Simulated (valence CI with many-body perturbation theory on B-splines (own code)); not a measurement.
Values are calculated unless marked as measured or tabulated.
Hyperfine factors and g values of Og LIII

Level of theory: configuration interaction combined with many-body perturbation theory (CI+MBPT): six valence electrons over a frozen Dirac-Fock core [Kr] 4d10 4f14, a basis of 9 s, 9 p, 8 d, 6 f, 3 g, 1 h functions for each j, with the one-electron correlation potential Σ1, the two-electron term Σ2, the three-electron term Σ3, Breit, model QED; selected CI, second order for the rest, scaled by the run's own slope (own B-spline code, finite nucleus).

The last digits are not significant, and no measured levels were compared; by estimate large intervals hold to a few tenths of a per cent, small ones and those within an open d or f shell to about a per cent. The list stops below the first excitations out of the core. The start configuration was taken from a lighter ion of the sequence.

A/g_I is the dipole constant over the nuclear g factor μ/I (μ in nuclear magnetons, uniformly magnetised nucleus), B/Q the quadrupole constant per barn. Both hold the static response of the core; the bare values leave it out. Large factors of s and p1/2 electrons are usually good to 5 to 10 %; those of open d and f shells near neutrality can be off by tens of per cent, and small factors of p3/2, d and f electrons come from cancelling terms and can be off by a factor of two or in sign, in half-filled shells by more. B is blank for J = 1/2, where it vanishes, and for nearly pure S terms. Energies count from the lowest level. Levels with J = 0 are left out.

Levels are named by their leading jj configuration (3d3/2^4 stands for four electrons in 3d with j = 3/2), which in mixed levels can hold well under half, so a name can repeat and another be missing.

| Level | E (eV) | g | A/g_I (MHz) | A/g_I bare | B/Q (MHz/b) | B/Q bare |
| --- | --- | --- | --- | --- | --- | --- |
| (5s^2 5p1/2^2 5p3/2^2) J=2 | 0.00 | 1.331 | 95400 | 89600 | 14500 | 14100 |
| (5s^2 5p1/2^2 5p3/2 5d3/2) J=2 | 188.59 | 1.049 | 75900 | 70900 | -3920 | -3940 |
| (5s^2 5p1/2^2 5p3/2 5d3/2) J=1 | 192.36 | 1.091 | 71900 | 66800 | -125000 | -118000 |
| (5s^2 5p1/2^2 5p3/2 5d3/2) J=3 | 192.59 | 1.078 | 74500 | 69400 | 303000 | 289000 |
| (5s^2 5p1/2^2 5p3/2 5d5/2) J=4 | 249.85 | 1.249 | 44600 | 41900 | 295000 | 280000 |
| (5s^2 5p1/2^2 5p3/2 5d5/2) J=2 | 254.68 | 1.224 | 24500 | 23100 | -176000 | -170000 |
| (5s^2 5p1/2^2 5p3/2 5d5/2) J=3 | 264.08 | 1.219 | 38900 | 36800 | -23300 | -24300 |
| (5s^2 5p1/2^2 5p3/2 5d5/2) J=1 | 267.60 | 1.068 | -48000 | -44600 | 36700 | 34300 |
| (5s^2 5p1/2^2 5d3/2^2) J=2 | 380.24 | 0.778 | 55700 | 51600 | 258 | 92.6 |
| (5s^2 5p1/2 5p3/2^3) J=1 | 382.47 | 1.497 | -1040000 | -1010000 | -135000 | -129000 |
| (5s^2 5p1/2 5p3/2^3) J=2 | 385.98 | 1.157 | 1220000 | 1180000 | -282000 | -271000 |

The run behind this needed 8.7 min (wall time) on one thread of Intel Xeon at 2.3 GHz. The host was shared, so the time is rough.
